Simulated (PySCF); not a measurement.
The aim was a calculation of beryllium hydride (HBe), doublet, geometry from GFN2-xTB (such geometries of metal compounds can be far from the true shape) with HF/cc-pVTZ (PySCF).

The PySCF input:
```python
from pyscf import gto, scf

mol = gto.Mole()
mol.atom = '''
Be    0.00000000    0.00000000    0.45933574
H     0.00000000    0.00000000    1.04991026
'''
mol.basis = 'cc-pvtz'
mol.spin = 1
mol.verbose = 4
mol.build()

mf = scf.UHF(mol)
mf.kernel()
```

Output, abridged:

```
PySCF version 2.14.0

[INPUT] verbose = 4
[INPUT] num. atoms = 2
[INPUT] num. electrons = 5
[INPUT] charge = 0
[INPUT] spin (= nelec alpha-beta = 2S) = 1
[INPUT] symmetry False subgroup None
[INPUT] Mole.unit = angstrom
[INPUT] Symbol           X                Y                Z      unit          X                Y                Z       unit  Magmom
[INPUT]  1 Be     0.000000000000   0.000000000000   0.459335740000 AA    0.000000000000   0.000000000000   0.868018747824 Bohr   0.0
[INPUT]  2 H      0.000000000000   0.000000000000   1.049910260000 AA    0.000000000000   0.000000000000   1.984042846771 Bohr   0.0

nuclear repulsion = 3.58415199436643
number of shells = 15
number of NR pGTOs = 59
number of NR cGTOs = 44
basis = cc-pvtz
ecp = {}

******** <class 'pyscf.scf.uhf.UHF'> ********
method = UHF
initial guess = minao
damping factor = 0
level_shift factor = 0
DIIS = <class 'pyscf.scf.diis.CDIIS'>
diis_start_cycle = 1
diis_space = 8
diis_damp = 0
SCF conv_tol = 1e-09
SCF conv_tol_grad = None
SCF max_cycles = 50
direct_scf = True
direct_scf_tol = 1e-13
number electrons alpha = 3  beta = 2
Set gradient conv threshold to 3.16228e-05
init E= -15.0517040135891

cycle= 1 E= -14.5122555296427  delta_E= 0.539  |g|= 0.147  |ddm|= 1.05
cycle= 2 E= -14.5435717836185  delta_E= -0.0313  |g|= 0.0606  |ddm|= 0.341
cycle= 3 E= -14.5511479887976  delta_E= -0.00758  |g|= 0.0215  |ddm|= 0.155
cycle= 4 E= -14.5522803773748  delta_E= -0.00113  |g|= 0.0104  |ddm|= 0.0533
cycle= 5 E= -14.5525625428723  delta_E= -0.000282  |g|= 0.00316  |ddm|= 0.0316
cycle= 6 E= -14.5525831710338  delta_E= -2.06e-05  |g|= 0.000778  |ddm|= 0.0128
cycle= 7 E= -14.552584382047  delta_E= -1.21e-06  |g|= 0.000125  |ddm|= 0.00445
cycle= 8 E= -14.5525843980469  delta_E= -1.6e-08  |g|= 2.48e-05  |ddm|= 0.000498
cycle= 9 E= -14.5525843989801  delta_E= -9.33e-10  |g|= 3.73e-06  |ddm|= 0.000102
Extra cycle  E= -14.5525843989961  delta_E= -1.59e-11  |g|= 1.49e-06  |ddm|= 8.1e-06
converged SCF energy = -14.5525843989961  <S^2> = 0.75082812  2S+1 = 2.0008279
```

Task: Diagnose this run.

Result: Atom 1 was placed far too close to atom 2. The run ends without an error, but with the wrong result: -14.55258 Eh against -15.15214 Eh for the correct input (376.2 kcal/mol). Signs: nuclear repulsion 3.58 Eh in place of 1.61 Eh. Mend: move it back to a bonding distance.
```diff
 mol.atom = '''
-Be    0.00000000    0.00000000    0.45933574
+    Be   -0.00000000   -0.00000000   -0.26247756
```
